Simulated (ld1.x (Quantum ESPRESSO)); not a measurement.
## Se: PAW pseudisation with LDA (PZ), scalar-relativistic reference atom.

| Item | Value |
| --- | --- |
| Element | Se |
| Generator | ld1.x (Quantum ESPRESSO) 7.5 |
| Type | PAW |
| Functional | LDA (PZ) |
| Relativity | scalar-relativistic |
| Frozen core | [Ar] |
| Valence charge | 16 |
| Reference configuration | 3d10 4s2 4p4 |
| Partial waves | 4s (bound): rcut 1.25, rcutus 1.50 bohr; 4s channel at 0.5 Ry: rcut 1.25, rcutus 1.50 bohr; 4p (bound): rcut 1.40, rcutus 1.70 bohr; 4p channel at -0.15 Ry: rcut 1.40, rcutus 1.70 bohr; 3d (bound): rcut 1.00, rcutus 1.35 bohr; 3d channel at -2.85 Ry: rcut 1.00, rcutus 1.35 bohr; 4f channel at 0.1 Ry: rcut 1.05, rcutus 1.45 bohr; 4f channel at 2 Ry: rcut 1.05, rcutus 1.45 bohr |
| Local potential | all-electron potential smoothed inside 1.25 bohr (lloc = -1) |
| Core correction | a·sin(br)/r model core inside 1.15 bohr |
| Augmentation charge | PSQ, inside the norm-conserving radii |

All-electron outer shells of the reference configuration (LDA (PZ), scalar-relativistic, ld1.x):

```tsv
shell	level (eV)	outermost node (bohr)	outermost maximum (bohr)
3s	-212.67	0.24	0.50
3p	-152.70	0.21	0.50
3d	-53.39	–	0.45
4s	-17.49	0.70	1.51
4p	-6.66	0.74	1.80
```

(1) Estimate the cutoffs (Ry, on a coarse ladder) from which the occupation-weighted sum of valence levels, in a spherical-Bessel basis at the reference potential, stays within 10 and 1 mRy of its value at 400 Ry.

(2) What does a ghost test show?

(3) Is the overlap operator S = 1 + Σ q|β⟩⟨β| positive definite (Bessel basis up to 400 Ry)?

(4) Which valence shell sets the plane-wave cutoff?

Results:

(1) 70 Ry and 110 Ry.

(2) No extra level below or beside the all-electron valence levels (s, p, d, f tested).

(3) Yes: its lowest eigenvalue is 0.24 (d channel).

(4) 3d: its level needs 70 Ry to come within 1 mRy, against 18 Ry for 4s.

Its largest configuration-test error is -5.5 meV (3d10 4s2 4p2). Test run stopped at test 7 of 9 (negative rho), 2 before it not solved. Not counted: 3d10 4s2 4p1 (solver errors, printed error -2554 eV); 3d10 4s2 4p0 (solver errors, printed error -2375 eV).

Cost: the calculation behind this took 2 s of wall time on one thread (processor not recorded).
